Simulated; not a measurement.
The same redistribution along the group F, Cl, Br.

Isolated molecules relaxed with PBE0-D4/def2-TZVP; ΔE leaves out vibrations. CBS: MP2 limit from def2 TZ/QZ plus the TZ coupled-cluster correction, frozen cores. This one scheme is used for every species. DFT in def2-TZVPP. B3LYP here is the variant with VWN-RPA as its local correlation; programs differ in this. For Br outer-core shells are correlated without core-valence functions, which leaves a few kJ/mol of doubt a bond. Scalar relativity is left out up to krypton. One conformer a species, not always the lowest.

```tsv
reaction	B3LYP-D4 (kcal/mol)	PBE0-D4 (kcal/mol)	MP2/CBS(def2) (kcal/mol)	ωB97X-V (kcal/mol)	CCSD(T)/CBS(def2) (kcal/mol)
`COB(F)S` + `O[Si]S` → `FB(S)S` + `CO[Si]O`	4.0	4.2	2.4	2.8	3.4
`COB(S)Cl` + `O[Si]S` → `SB(S)Cl` + `CO[Si]O`	2.4	2.4	0.3	1.5	1.5
`COB(S)Br` + `O[Si]S` → `SB(S)Br` + `CO[Si]O`	1.4	1.5	-0.6	0.6	0.6
```

Largest T1 diagnostic: 0.015, for `O[Si]S`.

Wall times of runs on species here: PBE0-D4/def2-TZVP vibrational analysis (6 runs), 47 s to 3 min each. They ran on 2 to 4 threads of Arm Neoverse V1 (where recorded). Some shared hosts; development build.
